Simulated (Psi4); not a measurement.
Psi4 was given this input for trans-1,2-dichloroethylene with one C–H bond stretched to twice its length. The run is a spin-restricted closed shell; no broken-symmetry solution was tried, though one may lie lower at such a stretch:
```
memory 2 GB

molecule mol {
0 1
Cl    2.103286    0.360991    0.018303
C     0.552264   -0.364825   -0.001240
C    -0.552264    0.364825    0.001240
Cl   -2.103286   -0.360991   -0.018303
H     0.558290   -1.443262   -0.015389
H    -0.564317    2.521699    0.029537
}

set {
  basis sto-3g
  reference rks
}

energy('b3lyp')
print_variables()
```

Problem. Give the total energy at the level B3LYP/STO-3G (Psi4 1.11).

Solution. -986.5841 Eh

Problem. Give the number of basis functions at the level B3LYP/STO-3G.

Solution. 30

Problem. What is the computed dipole moment (B3LYP/STO-3G)?

Solution. 0.39 D

Problem. What is the computed nuclear repulsion energy (B3LYP/STO-3G)?

Solution. 173.2647 Eh
